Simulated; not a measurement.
Start from `BC(C)(C)Cl` and change one atom or group to get `CC(C)(Cl)Cl`.

PBE0-D4/def2-TZVP geometries, multiplicity 1.

```
                                          property  `BC(C)(C)Cl`
               HOMO energy (B3LYP/def2-TZVPP) / eV         -8.30
size of the dipole moment (ωB97M-V/def2-TZVPP) / D          2.25
                LUMO energy (PBE0/def2-TZVPP) / eV         -0.35
  size of the dipole moment (B3LYP/def2-TZVPP) / D          2.24
               LUMO energy (B3LYP/def2-TZVPP) / eV         -0.61
                 HOMO energy (PBE/def2-TZVPP) / eV         -7.19
```

Task: Give the same properties after the change, and the shifts. (An estimate is asked.)

Result: the program gave:
| property | `CC(C)(Cl)Cl` | shift |
| --- | --- | --- |
| HOMO energy (B3LYP/def2-TZVPP) / eV | -8.15 | 0.15 |
| size of the dipole moment (ωB97M-V/def2-TZVPP) / D | 2.23 | -0.02 |
| LUMO energy (PBE0/def2-TZVPP) / eV | 0.15 | 0.50 |
| size of the dipole moment (B3LYP/def2-TZVPP) / D | 2.23 | -0.01 |
| LUMO energy (B3LYP/def2-TZVPP) / eV | -0.13 | 0.48 |
| HOMO energy (PBE/def2-TZVPP) / eV | -7.01 | 0.18 |

With PBE0 the HOMO rises by 0.06 eV and the LUMO rises by 0.50 eV, so the gap widens by about 0.44 eV. PBE moves the HOMO by 0.18 eV and ωB97M-V by 0.02 eV. Dipoles are sizes alone; their direction can turn.

B3LYP here is the variant with VWN-RPA as its local correlation; programs differ in this.

Positive LUMOs are unbound, so they and the gaps depend on the basis.

Wall times of runs on species here (11 to 13 atoms): PBE0-D4/def2-TZVPP single point (2 runs), 3.3 to 3.6 s each; B97M-V/def2-TZVPP single point, 11 s; wB97M-V/def2-TZVPP single point (2 runs), 13 to 14 s each; PBE0-D4/def2-TZVP relaxation (2 runs), 25 to 31 s each; PBE0-D4/def2-TZVP vibrational analysis, 2.9 min. They ran on 4 threads of Arm Neoverse V1. The hosts were shared with other jobs. The program was a development build.
